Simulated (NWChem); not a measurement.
System: InH₅O; SMILES of its parts O.[InH3]

```xyz
7

In    -0.0059    -0.3973     0.0000
H      0.9010    -0.4142     1.5053
H      0.9010    -0.4142    -1.5053
H     -1.7127    -0.7527     0.0000
O     -0.0861     2.0485     0.0000
H      0.4434     2.3303     0.7713
H      0.4434     2.3303    -0.7713
```
Atoms are numbered in this order, from 1.

Program: NWChem. The geometry was optimised at PBE-D3(BJ)/def2-SVP (def2 core potentials past Kr).

Task: What does the run give for PBE0/STO-3G, non-relativistic? Quantities: highest occupied level (eV); orbital gap (eV); dipole (D).

Result: 
```
Item                         Value
---------------------------  -----
highest occupied level (eV)  -3.91
orbital gap (eV)              8.08
dipole (D)                    3.99
```
